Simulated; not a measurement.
Values are calculated unless marked as measured or tabulated.
K3+, 16 electrons, occupied as [Ne] 3s2 3p3.5 4p0.5 (fractional occupations, a model configuration). Level of theory: non-relativistic Kohn-Sham, SCAN, spin-polarised, spherical densities, point nucleus; open shells are filled with parallel spins first; meta-GGA in the generalised Kohn-Sham scheme (a radial shooting solver on a logarithmic mesh with Libxc functionals).

Normalised radial functions P(r) = r R(r), r in bohr:

| r | 2p up | 3p up | 4p up |
|---|---|---|---|
| 0.008599 | 0.0147 | 0.0053 | 0.0022 |
| 0.0112 | 0.0244 | 0.0087 | 0.0036 |
| 0.01458 | 0.0401 | 0.0144 | 0.0059 |
| 0.01898 | 0.0652 | 0.0234 | 0.0096 |
| 0.02472 | 0.1048 | 0.0375 | 0.0155 |
| 0.03219 | 0.1659 | 0.0593 | 0.0244 |
| 0.04191 | 0.2573 | 0.0919 | 0.0378 |
| 0.05458 | 0.3892 | 0.1386 | 0.0570 |
| 0.07107 | 0.5697 | 0.2019 | 0.0830 |
| 0.0918 | 0.7925 | 0.2784 | 0.1143 |
| 0.1195 | 1.0616 | 0.3667 | 0.1502 |
| 0.1557 | 1.3346 | 0.4467 | 0.1821 |
| 0.2027 | 1.5523 | 0.4875 | 0.1967 |
| 0.2639 | 1.6392 | 0.4484 | 0.1767 |
| 0.3436 | 1.5347 | 0.2906 | 0.1059 |
| 0.4475 | 1.2386 | 0.0052 | -0.0179 |
| 0.5827 | 0.8320 | -0.3700 | -0.1728 |
| 0.7587 | 0.4451 | -0.7340 | -0.3019 |
| 0.9879 | 0.1837 | -0.9503 | -0.3257 |
| 1.286 | 0.0534 | -0.9217 | -0.1815 |
| 1.675 | 0.0100 | -0.6779 | 0.1064 |
| 2.164 | 0.0011 | -0.3767 | 0.4188 |
| 2.818 | 0.0001 | -0.1450 | 0.6267 |
| 3.669 | 0.0000 | -0.0370 | 0.5901 |
| 4.777 | 0.0000 | -0.0057 | 0.3615 |
| 6.221 | 0.0000 | -0.0004 | 0.1350 |
| 8.1 | 0.0000 | 0.0000 | 0.0279 |
| 10.55 | 0.0000 | 0.0000 | 0.0028 |

2p up: eigenvalue -332.45 eV, 0 radial nodes, <r> = 0.350 bohr, 90 % of the charge inside 0.577 bohr. 3p up: eigenvalue -60.996 eV, 1 radial node at r = 0.449 bohr, <r> = 1.27 bohr, 90 % of the charge inside 1.91 bohr. 4p up: eigenvalue -20.130 eV, 2 radial nodes at r = 0.433, 1.53 bohr, <r> = 3.33 bohr, 90 % of the charge inside 4.76 bohr.

Empty levels of this run are not shown, since the potential may be unsettled where no density lies.

The run behind this took 0.18 s on one thread (processor not recorded).
